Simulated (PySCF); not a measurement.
Method: B3LYP-D3(BJ)/def2-TZVP // PBE0-D4/def2-TZVP (PySCF). All species are isolated molecules in the gas phase. One relaxed conformer stands for a flexible species; it need not be the lowest. B3LYP has the VWN-RPA correlation part, as in Gaussian. Excitations are Tamm–Dancoff values on a coarser integration grid. The basis has no diffuse functions, so Rydberg states are missing or too high.

Reference species (SMILES): `NC1CC1` (neutral, multiplicity 1).

```yaml
HOMO: -6.66 eV
S1–T1 gap (TDA): 0.34 eV
S1 excitation (TDA): 6.44 eV
HOMO–LUMO gap: 7.62 eV
```

After one change: the HOMO decreases by 0.44 eV; the S1–T1 gap (TDA) rises by 0.52 eV; the S1 excitation (TDA) decreases by 1.44 eV; the HOMO–LUMO gap decreases by 1.07 eV.

Question: What was changed between the two runs? The new species is one of these.
A. `C=CNC` (C–C–N–C torsion 152°)
B. `C=NCC` (C–N–C–C torsion 122°)
C. `C/C=N\C`
D. `C/C=C/N`

Answer: B, `C=NCC` (C–N–C–C torsion 122°)
